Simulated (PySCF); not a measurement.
A species of formula C7H11OP has this rotational fingerprint, computed with PySCF 2.14.0, PBE0-D3(BJ)/def2-SVP geometry optimisation, gas phase:

| Quantity | Value |
| --- | --- |
| Rotational constants | A = 2655, B = 907.9, C = 884.2 MHz |
| Dipole components | \|μa\| = 3.24 D, \|μb\| = 2.02 D, \|μc\| = 2.88 D |
| Inertial defect | -175.40 u·Å² |
| κ | -0.97 |

Question: Which structure is it? (One computed conformer of each.)
A. `[CH3:1][C:2]#[C:3][P:4]([CH2:5][CH3:6])[C:7]([CH3:8])=[O:9]` with C3–P4–C5–C6 -74°, C3–P4–C7–C8 46°
B. `[CH2:1]=[CH:2][P@@:3]1(=[O:4])[CH:5]=[C:6]([CH3:7])[CH2:8][CH2:9]1` with C1–C2–P3–O4 1°, C2–P3–C5–C6 98°, C5–C6–C8–C9 14°, C6–C8–C9–P3 -20°, C2–P3–C9–C8 -90°
C. `[CH3:1][CH2:2][CH2:3][PH:4][c:5]1[cH:6][cH:7][cH:8][o:9]1` with C1–C2–C3–P4 64°, C2–C3–P4–C5 173°, C3–P4–C5–C6 -94°

Answer: B. It is C=C[P@@]1(=O)C=C(C)CC1, a near-prolate asymmetric top, point group C1. The candidates at the same level (rigid rotor, commonest isotopes):

```
                SMILES  A (MHz)  B (MHz)  C (MHz)  μa (D)  μb (D)  μc (D)  Δ (u·Å²)  point group                        rotor
           CCCPc1ccco1     4121    624.1    604.7    0.19    0.81    1.30    -96.68           C1  near-prolate asymmetric top
C=C[P@@]1(=O)C=C(C)CC1     2655    907.9    884.2    3.24    2.02    2.88   -175.40           C1  near-prolate asymmetric top
       CC#CP(CC)C(C)=O     1444     1018    649.1    3.08    0.54    0.37    -67.73           C1               asymmetric top
```

`CCCPc1ccco1` has A 55 % too high; `CC#CP(CC)C(C)=O` has A 46 % too low. No structure here is proved a minimum.

Run times: 3 timed runs behind this (PBE0-D3(BJ)/def2-SVP geometry optimisation; inputs of 20 atoms) took 2 to 2.6 min of wall time each, on one thread of Arm Neoverse V2 or Intel Xeon Platinum 8488C. The hosts were shared, so the times are rough.
